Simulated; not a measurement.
Input:

```yaml
crystal:
  periodic: [false, false, false]
  atoms:
    - { symbol: Ti, position_ang: [0.0, 0.0, 0.0] }
    - { symbol: "N", position_ang: [0.0, 0.0, 2.41] }
    - { symbol: H, position_ang: [-0.877, -0.2713, 2.94] }
    - { symbol: H, position_ang: [0.877, 0.2713, 2.94] }
    - { symbol: Cl, position_ang: [2.2349, 0.0, -0.7892] }
    - { symbol: O, position_ang: [-0.9043, 1.5667, -0.6394] }
    - { symbol: H, position_ang: [-1.8621, 1.336, -0.8617] }
    - { symbol: O, position_ang: [-0.9043, -1.5667, -0.6394] }
    - { symbol: H, position_ang: [-1.359, -2.0324, 0.133] }
    - { symbol: H, position_ang: [1.0439, -1.5851, 0.6306] }
    - { symbol: H, position_ang: [0.8079, -1.2268, 1.6495] }
basis:
  gaussian: { orbitals: def2-SVP }
hamiltonian:
  xc: pbe
relax:
  f_tol: 0.15
  max_steps: 25
  restrain:
    - { distance: [0, 9], at: 1.7, k: 30.0 }
    - { distance: [10, 1], at: 1.06, k: 30.0 }
    - { distance: [0, 1], at: 3.26, k: 30.0 }
    - { distance: [10, 9], at: 1.86, k: 30.0 }
```

Command:

```bash
$ dft run input.yaml --threads 4 --pin off --max-ram 5120MiB --backend cpu --events-out ev --progress --plain --runs-dir out
```

Hardware: 4 threads of Arm Neoverse V2, on a shared host.

Question: Roughly how long does this run take, and how much memory?

Answer: 36 s, with a peak of 0.19 GiB, for 23 ionic steps.
